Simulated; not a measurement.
Reactions of CH7FSi2 (`C[SiH](F)[SiH3]`).

Program: an electronic-structure code. Geometries: PBE0-D4/def2-TZVP. ΔE: electronic, gas phase. CBS: MP2 limit from def2 TZ/QZ plus the TZ coupled-cluster correction, frozen cores. This one scheme is used for every species. Functionals use def2-TZVPP. Triplets are unrestricted, without spin–orbit coupling. Each species was taken in one conformer, which may not be the lowest. Close contacts that the SMILES don't draw, and that count in the energies: H···Al 1.96 Å in `C[SiH]([SiH3])[S][AlH2]`.

```tsv
reaction	PBE0-D4 (kJ/mol)
`C[SiH](F)[SiH3]` → `C[SiH3]` + `F[SiH]`	222
`C[SiH](F)[SiH3]` + `C1CS[SiH2]1` → `[SiH3][SiH]1CCS1` + `C[SiH2]F`	-11
`C[SiH](F)[SiH3]` + CH₃OH → `CO[SiH](F)[SiH3]` + CH₄	-104
`C[SiH](F)[SiH3]` → `[CH2]` (triplet) + `F[SiH2][SiH3]`	485
`C[SiH](F)[SiH3]` + CH₃SH → `CS[SiH](F)[SiH3]` + CH₄	-72
`C[SiH](F)[SiH3]` + `N[SiH2]F` → `F[SiH2]N[SiH3]` + `C[SiH2]F`	-45
`C[SiH](F)[SiH3]` + HCl → `F[SiH]([SiH3])Cl` + CH₄	-104
`C[SiH](F)[SiH3]` + `[NH2][AlH][OH]` → `[OH][AlH][NH][SiH3]` + `C[SiH2]F`	-46
`C[SiH](F)[SiH3]` + `OC=S` → `F[SiH]([SiH3])OC=S` + CH₄	-85
`C[SiH](F)[SiH3]` + `[AlH2][SH]` → `C[SiH]([SiH3])[S][AlH2]` + H–F	42
```

Problem. Give the CCSD(T)/CBS values in the same order. (Best estimate.)

Solution. The calculation gave: 204, -12, -112, 485, -70, -61, -105, -61, -95, 55 kJ/mol.

Largest T1 diagnostic: 0.018, for `OC=S`.

Wall times of runs on species here (2 to 14 atoms): PBE0-D4/def2-TZVPP single point (24 runs), 0.15 to 8 s each on 2 to 4 threads; PBE0-D4/def2-TZVP vibrational analysis (21 runs), 1.2 s to 4.2 min each on 2 to 4 threads, plus one NVIDIA H100 GPU for one of the runs. They ran on various AMD EPYC, Arm Neoverse and Intel Xeon processors (where recorded). Some hosts and some GPUs were shared, and the program was a development build.
